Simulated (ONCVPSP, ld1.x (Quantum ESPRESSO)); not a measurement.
**Hardness and transferability of assorted potentials**

Generated with ld1.x 7.5 (TM, RRKJ, ultrasoft, PAW), atompaw 4.2 or ONCVPSP 4.0.1. The cutoff is in Ry: for ld1.x and atompaw files where the sum of valence levels is converged to 10 mRy in a Bessel basis, for ONCV files where the hardest occupied wave has 1 mHa per electron of residual kinetic energy. The error is the largest all-electron minus pseudo excitation energy over each file’s own four to seven test configurations (ionisations up to +4, promotions, holes and added fractions of an electron), all of which were solved. The labels leave out finer settings (local radius, basis sizes, second energies), which also bear on the numbers. Spin-polarised tests are not counted. The rows are a selection from randomly drawn settings: files with unsolved tests, undetermined cutoffs or missed reference levels are left out.

A true bound ghost makes a file unfit for plane-wave use even where its test errors are small: the radial tests pick states by their node count and pass the ghost by.

| element | potential | cutoff (Ry) | largest error (meV) | bound ghosts |
| --- | --- | --- | --- | --- |
| Br | ONCV, LDA (Perdew-Wang 92), scalar-relativistic, rc 1.20/1.25/1.10 (spd), local d, core correction yes, reference 3d10 4s2 4p4.75, qcut 5.2/6.7/17.4, projectors 1/1/0 | 216 | -604 | s, p |
| Cd | ONCV, PBE, scalar-relativistic, rc 1.45/1.45/1.20 (spd), local d, core correction no, reference 4s2 4p6 4d10 5s1.5 5p0.5, qcut 9.3/10.9/8, projectors 2/2/0 | 69 | -86 | none |
| Pb | PAW, PBE, scalar-relativistic, rc 2.20/2.60/2.65 (spd), local smoothed, core correction yes, reference 6s1 6p0 | 6 | -565 | none |
| At | ONCV, BLYP, scalar-relativistic, rc 1.20/1.55/1.85 (spd), local smoothed, core correction yes, reference 5s2 5p6 5d10 6s2 6p5, qcut 10.6/7.7/7.2, projectors 2/3/1 | 85 | -34 | none |

(1) Fill in the row for Sn: ONCV, PBE, scalar-relativistic, rc 2.00/1.00/1.40/1.65 (spdf), local smoothed, core correction yes, reference 4p6 4d10 5s2, qcut 3.3/8.6/11.8/6.9, projectors 2/2/2/2.

Answers

(1) cutoff 257 Ry, largest error -78 meV, bound ghosts: s.

Time and hardware: 5 timed runs behind this took 2.5 to 6.7 s of wall time each (median 5.9 s), on one thread (processor not recorded).
